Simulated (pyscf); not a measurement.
**cyclic H₄GaPSi (SMILES [SiH2]1[PH][GaH]1), singlet**

Gas-phase minimum from PySCF at ωB97X-D3(BJ)/def2-SVP, one conformer. cyclic H₄GaPSi (SMILES [SiH2]1[PH][GaH]1) lies 7.4 kcal/mol over its isomer H₂P–SiH₂–Ga [singlet] (electronic energy, ωB97M-D3(BJ)/def2-TZVP). 

```
Si
H 1 1.4882
H 1 1.4882 2 111.93
P 1 2.3034 2 110.50 3 -133.56
H 4 1.4366 1 91.52 2 166.96
Ga 1 2.3077 2 118.48 3 159.10
H 6 1.5460 1 162.31 2 -92.11
```
Charge 0, spin multiplicity 1.

Properties at ωB97X-D3(BJ)/def2-SVP:

```json
{
 "harmonic_wavenumbers_unscaled": "262, 274, 361, 378, 414, 456, 497, 557, 657, 746, 920, 2058, 2252, 2270, 2372 cm⁻¹",
 "zero_point_energy": "20.7 kcal/mol",
 "rotational_symmetry_number": "1",
 "Entropy of this conformer at 298 K and 1 atm, rigid rotor and harmonic oscillator, modes under 100 cm⁻¹ raised to 100": "318.1 J/(mol K)",
 "dipole_moment": "1.80 D"
}
```

Single-point totals, which compare only within one level (frozen core for MP2 and CC):

| level | total energy (hartree) |
|---|---|
| ωB97X-D3(BJ)/def2-TZVP | -2558.10734 |
| PBE/def2-TZVP | -2557.49252 |
| r²SCAN/def2-TZVP | -2558.03129 |
| B3LYP-D3(BJ)/def2-TZVP | -2558.19632 |
| PBE0-D3(BJ)/def2-TZVP | -2557.59590 |
| M06-2X/def2-TZVP | -2558.03760 |
| ωB97M-D3(BJ)/def2-TZVP | -2558.20381 |
| HF/def2-TZVPP | -2555.23199 |
| MP2/def2-TZVPP | -2555.73364 |
| CCSD/def2-TZVPP | -2555.76782 |
| CCSD(T)/def2-TZVPP | -2555.79393 |

The CCSD(T) − MP2 part came from the unnamed code, without density fitting, on the same reference. The frozen core leaves the outer d or s,p core shells of the metals and heavy elements correlated in the MP2 and CC values, and def2-TZVPP describes them poorly, so these totals are far from the basis limit. Elements up to Kr have no core potential and no relativistic terms here.
